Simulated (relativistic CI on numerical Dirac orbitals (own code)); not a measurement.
**Slater and spin-orbit integrals, Cn I**

These numbers are calculated, not measured: Dirac-Coulomb-Breit CI, orbitals from a KLI potential per configuration, model QED (radiative potential, 1s self-energy scaled to tabulated hydrogen-like ionisation energies up to Z = 110 and extrapolated), valence Slater integrals scaled by 0.85, P86 correlation energy added to each configuration (own radial code, finite nucleus).

Slater integrals F^k, G^k are unscaled and averaged over j, outside the closed core [Rn] 5f14; ζ comes from projecting the Hamiltonian with its Breit term on Σ l·s of the shell.

- 6d10 7s 7p: G^1(7s,7p) = 26705, ζ(7p) = 12530 cm⁻¹; <r>(7s) = 2.409, <r^2>(7s) = 6.587, <r>(7p) = 4.251, <r^2>(7p) = 21.91 (bohr units).
- 6d10 7s 7d: G^2(7s,7d) = 279.19, ζ(7d) = 38.211 cm⁻¹; <r>(7s) = 2.347, <r^2>(7s) = 6.206, <r>(7d) = 11.04, <r^2>(7d) = 138.4 (bohr units).
- 6d9 7s2 7p: ζ(6d) = 9414.9, F^2(6d,7p) = 20621, G^1(6d,7p) = 12162, G^3(6d,7p) = 8698.7, ζ(7p) = 15750 cm⁻¹; <r>(6d) = 1.704, <r^2>(6d) = 3.381, <r>(7p) = 4.031, <r^2>(7p) = 19.52 (bohr units).

In this model ζ of a weakly bound d, f or g electron outside closed shells comes out too small, for d by up to a factor of two or three and at times with the wrong sign; that of an outer p electron is too small as well.

For a near-neutral ion this model can misplace configurations by up to about 10,000 cm⁻¹ (more where the count of f electrons changes) and terms by 10 to 25 % of their spread. Rates follow the energies as ν³ (E1, M1) or ν⁵ (E2), so they and the lifetimes can be off by large factors. The fine structure of a lone outer electron comes out too small, for d and f at times inverted, and misplaced configurations move strength between like terms.

Averages of the first 10 configurations, taken without configuration mixing, which lowers the lowest level and can move excited configurations by several eV; other configurations of the list can lie among them:

| Configuration | Parity | States | Average energy above the lowest level (eV) |
| --- | --- | --- | --- |
| 6d10 7s2 | even | 1 | 0.2 |
| 6d10 7s 7p | odd | 12 | 7.9 |
| 6d10 7s 7d | even | 20 | 11.1 |
| 6d9 7s2 7p | odd | 60 | 7.5 |
| 6d9 7s2 8s | even | 20 | 10.0 |
| 6d10 7s 8s | even | 4 | 9.9 |
| 6d10 7s 8p | odd | 12 | 11.0 |
| 6d9 7s2 8p | odd | 60 | 11.1 |
| 6d9 7s2 9s | even | 20 | 11.6 |
| 6d9 7s2 7d | even | 100 | 11.3 |

The run behind this took 3.8 s on one thread of Arm Neoverse V2. The host was shared with other jobs.
